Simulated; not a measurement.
Dynamic dipole polarisability and lines of the radium ion Ra2+, [Rn]. All-electron calculation, scalar-relativistic Kohn-Sham, LDA (Slater exchange, Perdew-Wang correlation), spin-polarised, spherical densities, finite nucleus; Fermi nuclear charge, rms radius of each element as measured or else 0.836 A^(1/3) + 0.57 fm. Program: a radial shooting solver on a logarithmic mesh with Libxc functionals. Time-dependent linear response with the Hartree and adiabatic LDA kernel, continuum included through the Sternheimer equations, no spin-orbit coupling, so fine structure and intercombination lines are absent. Lines are the poles of the dipole polarisability below minus the highest occupied eigenvalue, found on a grid refined at the orbital gaps; the lowest seven at most are given, and weak or close lines can be missed. The first line takes the name of the lowest orbital gap if no other gap lies below it; otherwise a line is named after a gap within 0.6 % of it, if that gap stands alone.

| photon energy (eV) | alpha (bohr^3) |
|---|---|
| 0 | 13.76 |
| 2.370 | 13.94 |
| 5.213 | 14.66 |
| 8.057 | 16.18 |
| 10.901 | 19.14 |
| 13.744 | 26.05 |
| 16.588 | -3.615 |
| 19.432 | 281.3 |
| 22.275 | -21.52 |
| 25.119 | -29.31 |
| 27.963 | -34.38 |

Lines (eV, oscillator strength): 16.318 (75.98 nm, 6p-7s), f = 0.465; 19.731 (62.84 nm, unassigned), f = 4.45; 23.598 (52.54 nm, 6p-8s), f = 0.160; 24.691 (50.21 nm, unassigned), f = 0.651; 25.853 (47.96 nm, 6p-9s), f = 0.0616; 26.337 (47.08 nm, unassigned), f = 0.233; 27.162 (45.65 nm, 6p-9d), f = 0.113. Higher lines, where found, are left out when the end of the mesh affects them. Those listed give 81 % of the static polarisability (sum of f/w^2). Orbital energy gaps for comparison: 6p-7s 16.216 eV; 6p-6d 17.067 eV; 6p-8s 23.565 eV; 6p-7d 24.269 eV; 6p-9s 25.840 eV. At laser wavelengths: 1550 nm 13.78, 1064 nm 13.81, 780 nm 13.84, 532 nm 13.93, 355 nm 14.15, 266 nm 14.47, 193 nm 15.19 bohr^3.

The calculation behind this needed 26 s of wall time on one thread (processor not recorded).
